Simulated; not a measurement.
**Ligand exchange: C3H8Se + SiH3Br → C2H8SeSi + CH3Br**

Gas-phase species: C3H8Se `CC[Se]C`, singlet; SiH3Br `[SiH3]Br`, singlet; C2H8SeSi `CC[Se][SiH3]`, singlet; CH3Br (bromomethane) `CBr`, singlet. The partners trade CH3 for SiH3: Se–CH3 and Br–SiH3 bonds give way to Se–SiH3 and Br–CH3.

Shapes, held fixed at every level: PBE0-D4/def2-TZVP. Flexible molecules stand in one conformer, not always the lowest. Programs: an electronic-structure code. The zero-point and thermal change to 298 K, harmonic and unscaled (PBE0-D4/def2-TZVP), is +0.4 kJ/mol.

Task: Estimate ΔH(298 K) of this reaction.

Result: The highest level, CCSD(T)/def2-TZVPP, gives ΔH(298 K) = +46.0 kJ/mol; the levels span +39.8 to +47.5. The column of differences is taken from that level and isn't an error. No measured value is set beside it here. Relativity is left out for Br, Se. Outer-core shells of Br, Se are correlated, in sets that cover them unevenly. Core time is wall time times threads, on shared x86 and Arm servers, and rough.

```csv
level,kind,ΔH(298 K) (kJ/mol),less CCSD(T)/def2-TZVPP,core time (sum over the molecules)
SPW92/def2-TZVPP,LDA,+42.5,-3.5,17 s
PBE-D4/def2-TZVPP,GGA,+39.8,-6.2,29 s
BHLYP-D4/def2-TZVPP,global hybrid,+46.4,+0.4,37 s
wB97M-V/def2-TZVPP,range-separated hybrid,+47.5,+1.5,2.2 min
wB97X-V/def2-TZVPP,range-separated hybrid,+46.8,+0.8,93 s
B2PLYP/def2-TZVPP,double hybrid,+46.4,+0.4,64 s
CCSD(T)/def2-SVP,coupled cluster or CI,+45.4,-0.6,–
CCSD(T)/def2-TZVPP,coupled cluster or CI,+46.0,0.0,–
```

Cost: 36 timed runs behind this (inputs of 5 to 12 atoms) took 0.65 s to 4 min of wall time each (median 4.2 s), on 2 to 4 threads of Arm Neoverse V1 (where recorded). For example: PBE-D4/def2-TZVPP single point (4 runs), 0.8 to 2.9 s each; CCSD(T)/def2-TZVPP single point (4 runs), 6 s to 4 min each. The times give a sense of scale, and aren't a controlled comparison. Some hosts were shared with other jobs. The program was a development build.
